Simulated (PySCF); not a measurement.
These compounds are isomers of formula C6H9NO.

A. `InChI=1S/C6H9NO/c1-5-3-6(5)7(2)4-8/h3-4,6H,1-2H3/t6-/m0/s1`
B. `C=CC/C=C/C(N)=O`
C. SMILES C=C1CC(NC=O)C1
D. `CC(C)C(=O)CC#N`

Spectrum 1. ¹H NMR (500 MHz, computed): δ 8.10 (d, 1H), 5.40 (s, 2H), 5.11 (m, 1H), 4.62 (br, 1H), 3.34 (m, 2H), 2.54 (m, 2H). ¹³C{¹H} NMR (computed): δ 158.9 (CH), 150.6 (C), 116.6 (CH2), 42.5 (CH2), 36.5 (CH).

Spectrum 2. ¹H NMR (500 MHz, computed): δ 8.38 (s, 1H), 7.06 (d, 1H), 3.30 (m, 1H), 2.77 (s, 3H), 2.44 (s, 3H). ¹³C{¹H} NMR (computed): δ 163.3 (CH), 133.5 (C), 112.0 (CH), 34.7 (CH), 26.3 (CH3), 14.1 (CH3).

Spectrum 3. ¹H NMR (500 MHz, computed): δ 7.34 (m, 1H), 6.21 (m, 1H), 5.58 (d, 1H), 5.41 (m, 1H), 5.30 (m, 1H), 4.69 (br, 1H), 4.48 (br, 1H), 3.05 (m, 2H). ¹³C{¹H} NMR (computed): δ 165.9 (C), 154.4 (CH), 143.8 (CH), 126.6 (CH), 121.9 (CH2), 45.5 (CH2).

Spectrum 4. ¹H NMR (500 MHz, computed): δ 3.27 (s, 2H), 3.25 (sept, 1H), 1.20 (d, 6H). ¹³C{¹H} NMR (computed): δ 209.8 (C), 119.4 (C), 42.0 (CH), 31.6 (CH2), 21.0 (CH3).

How the numbers were obtained: coordinates at the GFN2-xTB level, shielding tensors at PBE0/pcSseg-1 (GIAO), in PySCF 2.14 (fast rotation and ring inversion assumed for equivalent nuclei, one conformer, non-relativistic, no solvent model).

References, each an isolated molecule treated in the same way: TMS for ¹H, ¹³C. Where no couplings were computed, multiplicities follow the n + 1 count of equivalent neighbours, and m marks all less simple cases (inequivalent or close neighbours, rings, F or P nearby). Acid and N–H amide carbonyl carbons lie up to 10 ppm further downfield in solution (hydrogen bonding). Shifts are as computed. Against solution values, carbons near 30 ppm lie about +3 ppm off and those near 130 ppm about +5 ppm (rms about the fit 2.1 ppm; single classes can miss by 10 ppm). Of 1328 compounds with measured shifts, 309 miss one by over three times the rms of a fit or turn the order of signals round; such compounds aren't used in these exercises. Signals without a measured value on file couldn't be tested in this way; 1H shifts scatter by 0.2 ppm about their fit, and single ones miss by 0.5 ppm. Groups on amide-type nitrogens are kept apart (slow C–N rotation). OH and NH positions are gas-phase values without hydrogen bonding to other molecules.

Q: Match each spectrum to its structure.

A: 1–C, 2–A, 3–B, 4–D.

- Spectrum 1 (C): 5 ¹³C signals; δC 158.9 is an amide carbonyl carbon; δC 150.6 is a fully substituted alkene carbon.
- Spectrum 2 (A): 6 ¹³C signals; δC 163.3 is an amide carbonyl carbon; δC 133.5 is a fully substituted alkene carbon.
- Spectrum 3 (B): 6 ¹³C signals; δC 165.9 is an amide carbonyl carbon; δC 154.4 is a β carbon of a C=C–C=O unit.
- Spectrum 4 (D): 5 ¹³C signals; δC 209.8 is a ketone carbonyl carbon; δC 119.4 is a nitrile carbon.

Time and hardware: 4 timed runs behind this (PBE0/pcSseg-1 NMR shielding; inputs of 17 atoms) took 18 to 42 s of wall time each, on one thread of various AMD EPYC, Arm Neoverse and Intel Xeon processors. The hosts were shared, so the times are rough.
